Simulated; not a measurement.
Reactions of CH$_{5}$Al, SMILES `[CH3][AlH2]`.

Program: an electronic-structure code. Geometries: PBE0-D4/def2-TZVP. ΔE: electronic, gas phase. CCSD(T)/CBS adds triple-zeta CCSD(T) − MP2 to the extrapolated MP2 energy (def2 sets, frozen cores). Small cases extrapolate CCSD(T) itself. Functionals use def2-TZVPP. Open shells (•) are unrestricted, without spin–orbit coupling. Spin–orbit coupling would lower the free atoms: a little for Al, C. For Br, Ga, Se outer-core shells are correlated without core-valence functions, so the limit isn't a true one: a few kJ/mol of doubt a bond, and 10 to 20 or more in all where bonds break to atoms. Scalar relativity is left out up to krypton. One conformer a species, not always the lowest. Close contacts that the SMILES don't draw, and that count in the energies: Al···F 1.96 Å in `F[CH](F)[AlH2]`.

```
                                                                        reaction  B2PLYP (kJ/mol)
      `[CH3][AlH2]` + `C[NH][Ga]([Cl])[Cl]` → `C[N](C)[Ga]([Cl])[Cl]` + `[AlH3]`               71
                                    `[CH3][AlH2]` → `[AlH3]` + `[CH2]` (triplet)              471
`[CH3][AlH2]` + `[OH][Ga]([Br])[O][SiH3]` → `C[O][Ga]([Br])[O][SiH3]` + `[AlH3]`              103
                                    `[CH3][AlH2]` + `NCS` → `[AlH2][NH]CS` + CH₄             -119
                                  `[CH3][AlH2]` + `C[SeH]` → `C[Se][AlH2]` + CH₄             -131
                    `[CH3][AlH2]` + `C=C(F)C(F)F` → `F[CH](F)[AlH2]` + `C=C(C)F`               23
                  `[CH3][AlH2]` + `CC(=N)[SeH]` → `[CH3][AlH][C](=N)[SeH]` + CH₄              -37
                                    `[CH3][AlH2]` + `NBO` → `OB[NH][AlH2]` + CH₄              -95
                      `[CH3][AlH2]` + `OB[SiH](O)F` → `OB[SiH](F)[AlH2]` + CH₃OH              215
                                                 `[CH3][AlH2]` → Al• + C• + 5 H•             2149
```

Give the CCSD(T)/CBS values in the same order. (Estimate.)

Computed: 69, 479, 105, -116, -134, 24, -38, -96, 214, 2171 kJ/mol.

Largest T1 diagnostic: 0.018, for Al•.

Extrapolated directly: `[CH3][AlH2]` → `[AlH3]` + `[CH2]` (triplet); `[CH3][AlH2]` → Al• + C• + 5 H•.

Wall times of runs on species here (3 to 12 atoms): PBE0-D4/def2-TZVPP single point (22 runs), 0.25 to 8.5 s each on 2 to 4 threads, plus one NVIDIA H100 GPU for one of the runs; PBE0-D4/def2-TZVP relaxation (22 runs), 0.85 to 60 s each on 2 to 4 threads, plus one NVIDIA H100 GPU for 2 of the runs; CCSD(T)/def2-TZVPP single point (22 runs), 0.55 s to 3 min each on 2 to 4 threads, plus one NVIDIA H100 GPU for 4 of the runs; PBE0-D4/def2-TZVP vibrational analysis (20 runs), 1.7 s to 2.6 min each on 2 to 4 threads, plus one NVIDIA H100 GPU for one of the runs. They ran on various AMD EPYC and Arm Neoverse processors (where recorded). Some hosts and some GPUs were shared, and the program was a development build.
